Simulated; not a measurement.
Correlation energies from several functionals, in hartree. Species: S+ [Ne] 3s2 3p3; No [Rn] 5f14 7s2; Eu+ [Xe] 4f7 6s1; O4+ [He] 2s2. All-electron calculation, non-relativistic Kohn-Sham, PBE, spin-polarised, spherical densities, point nucleus. Program: a radial shooting solver on a logarithmic mesh with Libxc functionals. Every spin shell is full or empty, so the densities are truly spherical. Functionals are evaluated on that one density, not self-consistently.

functional,S+,No,Eu+,O4+
PW92,-1.1567,-10.973,-6.1351,-0.30772
VWN5,-1.1627,-11.016,-6.1615,-0.30914
PBE,-0.54127,-6.6148,-3.4994,-0.10089
PW91,-0.59624,-7.0723,-3.7719,-0.11696
AM05,-1.0479,-10.394,-5.7469,-0.27003
OP (B88),-0.56329,-5.5653,-3.1345,-0.13401
TPSS,-0.54702,-6.6121,-3.4991,-0.10277
revTPSS,-0.56135,-6.6612,-3.5348,-0.10735
SCAN,-0.53955,-6.6891,-3.5394,-0.10284
r2SCAN,-0.54465,-6.6953,-3.5557,-0.10319
B95,-0.62982,-8.2706,-4.3199,-0.13225
Tao-Mo,-0.49507,-6.4960,-3.4036,-0.079326

Timing: 4 timed runs behind this took 0.13 to 0.51 s of wall time each, on one thread (processor not recorded).
